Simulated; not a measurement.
Ligand exchange: BH2(CH3) + C2HFI2 → BH(CH3)I + C2H2FI

Species: BH2(CH3), singlet; C2HFI2 `F/C(I)=C\I`, singlet; BH(CH3)I, singlet; C2H2FI `C=C(F)I`, singlet. The partners trade H for I: B–H and C–I bonds give way to B–I and C–H.

Shapes, held fixed at every level: PBE0-D4/def2-TZVP. Programs: an electronic-structure code. The zero-point and thermal change to 298 K, harmonic and unscaled (PBE0-D4/def2-TZVP), is +6.2 kJ/mol.

```csv
level,kind,ΔH(298 K) (kJ/mol),less CCSD(T)/def2-TZVPP
HF/def2-SVP,Hartree–Fock,-140.0,-13.8
HF/def2-TZVPP,Hartree–Fock,-132.1,-5.9
PBE0-D4/def2-TZVPP,global hybrid,-128.3,-2.1
r2SCAN0-D4/def2-TZVPP,global hybrid,-132.2,-6.0
wB97X-V/def2-TZVPP,range-separated hybrid,-124.3,+1.9
MP2/def2-SVP,perturbation theory,-133.3,-7.1
CCSD(T)/def2-TZVPP,coupled cluster or CI,-126.2,0.0
```

The highest level, CCSD(T)/def2-TZVPP, gives ΔH(298 K) = -126.2 kJ/mol; the levels span -140.0 to -124.3. The column of differences is taken from that level and isn't an error. No measured value is set beside it here. For atoms past krypton def2 sets carry core potentials with scalar relativity. Outer-core shells of I are correlated, in sets that cover them unevenly.

Run times: 24 timed runs behind this (inputs of 6 to 7 atoms) took 0.81 s to 4.4 min of wall time each (median 5.1 s), on 2 threads (processor not recorded), plus one NVIDIA H100 GPU for one of the runs. Some GPUs were shared, and the program was a development build.
